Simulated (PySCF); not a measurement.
## Does the structure fit the spectrum?

A compound C₅H₁₀Si₂ gives the data below (simulated from a calculation) and was assigned the structure `CC#CC1[SiH2]C[SiH2]1`.

¹³C{¹H} NMR (computed): δ 105.9 (CH), 83.5 (C), 24.6 (CH2), 10.2 (CH2, 2C).

¹H NMR (300 MHz, computed): δ 5.15 (m, 1H), 4.28 (m, 2H), 2.55 (m, 1H), 2.53 (m, 1H), 1.99 (t, 1H), 1.85 (m, 2H), 1.44 (m, 2H).

Computational details: GFN2-xTB geometry, shielding tensors at PBE0/pcSseg-1 (GIAO), in PySCF 2.14.0 with density-fitted response routines (in vacuum, rapidly exchanging positions averaged, one conformer, relativity neglected).

δ = σ(ref) − σ, references computed at the same level: ¹H (σref 31.72), ¹³C (σref 186.93) vs TMS.

Question: Compare with the shifts computed for the proposed structure, pairing carbons in order of shift.

Answer: Mapped SMILES: `[CH3:1][C:2]#[C:3][CH:4]1[SiH2:5][CH2:6][SiH2:7]1`. Hydrogens are named by the atom that carries them.

```json
{"atom": "C3", "computed for proposal": "84.7", "given list": "105.9", "difference": "-21.2"}
{"atom": "C2", "computed for proposal": "80.6", "given list": "83.5", "difference": "-2.9"}
{"atom": "C4", "computed for proposal": "6.6", "given list": "24.6", "difference": "-18.0"}
{"atom": "C1", "computed for proposal": "5.4", "given list": "10.2", "difference": "-4.8"}
{"atom": "C6", "computed for proposal": "-7.8", "given list": "10.2", "difference": "-18.0"}
```

The rms difference is 15.1 ppm and the largest -21.2 ppm at C3 (alkyne carbon). The proposal also would give 5 carbon signals, not 4. The carbon types in order of shift don't match either: C, C, CH, CH3, CH2 for the proposal against CH, C, CH2, CH2, CH2 in the data. The proposal doesn't fit.

Question: Which isomer fits?

Answer: SMILES [SiH2](C#C)[SiH]1CCC1.

- Carbon types of the structure: 1 × C, 1 × CH, 3 × CH2, leaving 3 H on heteroatoms.
- δC 105.9: terminal alkyne carbon.
- δC 83.5: alkyne carbon; sp carbons lie upfield of alkene carbons because the cylindrical π system leaves one tensor component strongly shielded.
- δC 10.2: sp3 CH2 bonded to Si; an electropositive neighbour leaves it electron-rich and shielded.
- δH 1.99: hydrogen on a terminal alkyne carbon; it lies on the axis of the triple bond, in its shielding cone.

Other isomers checked: C=C1C=CC[Si@H]1[SiH3] (rms 85.0 ppm).

The shifts were computed for this structure.

Shifts are as computed. Against solution values, carbons near 30 ppm lie about +3 ppm off and those near 130 ppm about +5 ppm. Of 1211 compounds with measured shifts, 218 miss one by over three times the rms of a fit or turn the order of signals round; such compounds aren't used in these exercises. Multiplicities follow the n + 1 count of equivalent neighbours, as no J values were calculated; m marks all less simple cases, F and P coupling included.

Timing: 3 timed runs behind this (PBE0/pcSseg-1 NMR shielding; inputs of 17 atoms) took 26 s to 1.9 min of wall time each, on one thread of Arm Neoverse V2 or Intel Xeon at 2.5 GHz (where recorded). Some hosts were shared with other jobs.
